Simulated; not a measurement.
Reaction (redistribution): `C[S][Cd][F]` + `C[S][Sn][S]C` → `C[S][Cd][S]C` + `C[S][Sn][F]`

Isolated molecules relaxed with PBE0-D4/def2-TZVP; ΔE leaves out vibrations. CCSD(T)/CBS is the MP2 limit (def2-TZVPP, def2-QZVPP) plus CCSD(T) − MP2 in def2-TZVPP, frozen cores. DFT in def2-TZVPP. HSE06 is defined as in plane-wave codes. Elements past krypton have def2 core potentials. For Cd, Sn outer-core shells are correlated without core-valence functions, which leaves a few kJ/mol of doubt a bond. Each species was taken in one conformer, which may not be the lowest.

CCSD(T)/CBS gives -61.3 kJ/mol.

Problem. Another level gave -61.0 kJ/mol. Which?
A. HSE06-D4/def2-TZVPP
B. BLYP-D4/def2-TZVPP
C. HF/def2-TZVPP
D. BLYP/def2-TZVPP

Solution. A. HSE06-D4 -61.0, BLYP -69.1, HF/def2-TZVPP -73.5, BLYP-D4 -56.4 kJ/mol.

Largest T1 diagnostic among the species: 0.016.

The D4 term adds +10.3 kJ/mol with B3LYP and +5.8 kJ/mol with PBE0; it sums over pairs of atoms, weighted by their polarisabilities, and B3LYP, whose exchange is more repulsive, gets the larger term. From BLYP to BHLYP (50 % exact exchange), in def2-TZVPP and without D4, ΔE moves by −3.1 kJ/mol. Leaving LDA and LC-ωPBE aside and taking each functional with its dispersion term where it has one, the values, not all of them listed here, spread over 13.4 kJ/mol, from B2PLYP to revPBE-D4.

B3LYP here is the variant with VWN-RPA as its local correlation; programs differ in this.

CCSD(T)/CBS has its own doubt, a few kJ/mol and more with outer-core shells, so smaller differences from it don't rank the levels.

Wall times of runs on species here (7 to 11 atoms): revPBE-D4/def2-TZVPP single point (4 runs), 1.1 to 6 s each on 2 to 4 threads, plus one NVIDIA H100 GPU for 2 of the runs; PBE0-D4/def2-TZVP vibrational analysis (3 runs), 50 s to 2.8 min each on 2 to 4 threads, plus one NVIDIA H100 GPU for one of the runs. They ran on AMD EPYC 7R13 or Arm Neoverse V2 (where recorded). Some hosts and some GPUs were shared, and the program was a development build.
